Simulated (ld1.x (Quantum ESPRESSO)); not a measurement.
# Ra PAW: all-electron and pseudo phase curves

Ra, PAW, made with ld1.x (Quantum ESPRESSO) 7.5 (PBE, scalar-relativistic). Core [Xe] 4f14 5d10, reference 6s2 6p6 6d0 7s1.5 7p0.5. Waves: 6s (bound): rcut 2.80, rcutus 3.15 bohr; 7s (bound): rcut 2.80, rcutus 3.15 bohr; 6p (bound): rcut 2.85, rcutus 3.15 bohr; 7p (bound): rcut 2.85, rcutus 3.15 bohr; 6d (bound, empty): rcut 3.20, rcutus 4.00 bohr; 6d channel at 0.25 Ry: rcut 3.20, rcutus 4.00 bohr; 5f channel at -0.15 Ry: rcut 3.25, rcutus 3.50 bohr. Local part: all-electron potential smoothed inside 2.70 bohr (lloc = -1). Core correction: a·sin(br)/r model core, default radius (ld1.x builds one for every PAW set, though the input has nlcc=.false.). Augmentation charge: PSQ, inside the norm-conserving radii.

The phase is arctan(r·u′/u) with u = r·R(r), unwrapped; energies in Ry, scanned from -5 to 5 Ry. A pole is an energy at which the radial function vanishes at the test radius. The pseudo phase is shifted by a multiple of π to meet the all-electron one at the reference energy, and phase errors are pseudo minus all-electron; the curves can meet again beyond the range given. Levels narrower than the energy grid can be missing from the lists of poles. Where the grid stepped over a known ghost or core level, its pole and its step of π were put in at the level’s energy.

| channel | radius (bohr) | reference energy (Ry) | poles, all-electron | poles, pseudo | unbroken range about the reference energy with phases within 0.05 rad | phase error 1 Ry above the reference energy (rad) |
| --- | --- | --- | --- | --- | --- | --- |
| s | 4.33 | -0.27 | -2.62, 0.56, 4.08 | -2.62, 0.56, 4.27 | below 1.9 | +0.001 |
| p | 4.33 | -0.10 | -1.23, 1.41 | -1.23, 1.42 | below 2.7 | +0.001 |
| d | 4.33 | -0.13 | 0.23, 2.85 | -2.36, 0.23, 2.89 | -2.4 to 4.1 | +0.000 |
| f | 4.33 | -0.15 | 0.32, 2.03 | 0.48, 3.54 | below 0.1 | +0.661 |

Note: ghost state, extra bound levels that the all-electron valence spectrum of the same l lacks: d at -32.1 eV (p not tested). A true bound ghost makes a file unfit for plane-wave use. Its overlap operator is not positive definite in a basis up to 400 Ry (lowest eigenvalue p -0.02), so the file is unfit for use: the generalised eigenproblem breaks down once the basis is large enough, and its test numbers describe a broken file.

Phases in the d channel:

```tsv
E (Ry)	all-electron	pseudo
-5.00	1.466	4.608
-4.48	1.460	4.602
-3.96	1.453	4.594
-3.44	1.444	4.585
-2.92	1.432	4.574
-2.40	1.417	4.558
-1.88	1.394	1.394
-1.36	1.358	1.358
-0.84	1.278	1.278
-0.32	0.807	0.807
0.20	-1.551	-1.551
0.72	-1.809	-1.809
1.24	-2.605	-2.602
1.76	-4.405	-4.402
2.28	-4.623	-4.620
2.80	-4.706	-4.702
3.32	-4.768	-4.759
3.84	-4.845	-4.821
4.36	-5.054	-4.928
4.88	-7.064	-5.354
```

Run time: the calculation behind this took 2.6 s of wall time on one thread (processor not recorded).
